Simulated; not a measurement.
Results at the PBE0-D4/def2-TZVP geometry: HOMO energy (PBE0/def2-TZVPP) -7.21 eV; LUMO energy (PBE0/def2-TZVPP) -1.67 eV; LUMO energy (PBE/def2-TZVPP) -2.70 eV.

Each molecule was computed in one conformer, which needn't be the lowest.

(1) Which molecule gave them?
A. `BC1(O)CC1`
B. `CB(C)C=O`
C. `BCC(C)=O`
D. `B/C(O)=C/C`

Results:

(1) C. The others give `CB(C)C=O`: -6.76, -1.04, -2.12; `B/C(O)=C/C`: -6.82, -1.88, -2.79; `BC1(O)CC1`: -7.33, 0.53, -0.40.

Wall-clock times of runs on species here: PBE0-D4/def2-TZVP vibrational analysis (2 runs), 2.3 to 4.7 min each. They ran on 4 threads of Intel Xeon at 2.5 GHz (where recorded). Some shared hosts; development build.
